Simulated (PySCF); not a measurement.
## Assignment exercise: C₅H₁₃NOSi₂

Numbering as in the mapped SMILES `[CH3:1][SiH2:2][NH:3][C:4](=[O:5])[CH2:6]/[CH:7]=[CH:8]\[SiH3:9]`; H(Xn) means a hydrogen on atom n.

Theoretical values (PySCF 2.14.0 with density-fitted response routines): GFN2-xTB geometry, GIAO PBE0/pcSseg-1 shieldings. One averaged value for each set of equivalent atoms, isolated molecule, non-relativistic, a single conformation.

Chemical shifts δ = σref − σ; ¹³C (σ = 186.93 ppm), ¹H (σ = 31.72 ppm) vs TMS, all at this level.

(1) Assign these signals to the numbered atoms. ¹³C{¹H} NMR (computed): δ 177.9, 160.0, 124.2, 49.6, -4.2.

(2) Assign these signals to the numbered atoms. ¹H NMR (400 MHz, computed): δ 7.18 (m, 1H), 5.95 (m, 1H), 4.92 (br s, 1H), 4.66 (q, 2H), 4.26 (d, 3H), 3.13 (d, 2H), 0.34 (t, 3H).

Answers

(1) 
177.9 → C4, amide carbonyl carbon: lone-pair donation from the attached heteroatom keeps it upfield of a ketone carbonyl
160.0 → C7, alkene CH: an sp2 carbon of a C=C bond
124.2 → C8, alkene CH
49.6 → C6, sp3 CH2 α to a carbonyl: α to the electron-withdrawing carbonyl group
-4.2 → C1, methyl carbon bonded to Si: an electropositive neighbour leaves it electron-rich and shielded

(2) 
7.18 → H(C7), hydrogen on an alkene CH: a vinylic proton, deshielded by the sp2 carbon and the C=C anisotropy
5.95 → H(C8), hydrogen on an alkene CH
4.92 → H(N3), hydrogen on an amide-type nitrogen: exchangeable; this is the value without hydrogen bonding to other molecules
4.66 → H(Si2), hydrogen on a silicon bonded to C, N
4.26 → H(Si9), hydrogen on a silicon bonded to C
3.13 → H(C6), hydrogen on an sp3 CH2 α to a carbonyl: α to C=O
0.34 → H(C1), hydrogen on a methyl carbon bonded to Si: an electropositive neighbour shields it, as in TMS itself

OH/NH shifts are gas-phase values; hydrogen bonding in solution moves them, usually downfield. Shifts are as computed. Against solution values, carbons near 30 ppm lie about +3 ppm off and those near 130 ppm about +5 ppm. Of 1309 compounds with measured shifts, 239 miss one by over three times the rms of a fit or turn the order of signals round; such compounds aren't used in these exercises. The C=O carbon of an acid or of an amide with N–H lies up to 10 ppm further downfield in solution, through hydrogen bonding that the calculation lacks. No couplings were computed; multiplicities are counted from neighbouring protons, with m where these are inequivalent, close in shift, in a saturated or five-membered ring or joined by F or P, and br s for small geminal =CH2 splittings.

Cost: the PBE0/pcSseg-1 NMR shielding run behind this (22 atoms in its input) took 59 s of wall time on one thread of Arm Neoverse V1, with a peak memory of 0.97 GiB. The host was shared with other jobs.
